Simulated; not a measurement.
C₂H₃AgOSe⁺, that is Ag(CO)(SeMe) with one electron fewer. Charge 1, multiplicity 2. Geometry PBE-D4/def2-SVP, that of the neutral singlet; atoms count from 1.

Cartesian coordinates in Å:
```
Ag -1.0812 -0.6963 0.8630
C -2.2581 -2.3076 0.6784
O -2.9176 -3.2368 0.5433
Se 0.3186 1.2532 1.1338
C 1.3336 1.2342 -0.5719
H 1.9243 0.3058 -0.6731
H 2.0234 2.0985 -0.5355
H 0.6570 1.3491 -1.4381
```

In the def2 sets Ag takes a core potential; there is no spin–orbit coupling.

Question: Estimate the Mulliken populations from the PBE0/def2-TZVP orbitals of the program.

Answer: 
```tsv
atom	charge (e)	spin (α − β)	d electrons
Ag1	0.30	-0.01	9.72
C2	0.16	0.00	–
O3	0.08	0.00	–
Se4	0.27	1.01	–
C5	-0.40	-0.05	–
H6	0.20	0.02	–
H7	0.20	0.00	–
H8	0.20	0.02	–
```
Mulliken values and Mayer orders depend strongly on the basis.

Question: Where does the spin sit?

Answer: Summed by element: Ag -0.01, C -0.05, O 0.00, Se 1.01, H 0.04, of 1 unpaired in all. Largest on single atoms: Se4 1.01, C5 -0.05, H8 0.02.

Question: And the Mayer bond orders between bonded heavy atoms (over 0.3)?

Answer: Ag1–C2 0.68 (2.00 Å); Ag1–Se4 0.86 (2.42 Å); C2–O3 2.49 (1.15 Å); Se4–C5 0.99 (1.98 Å).
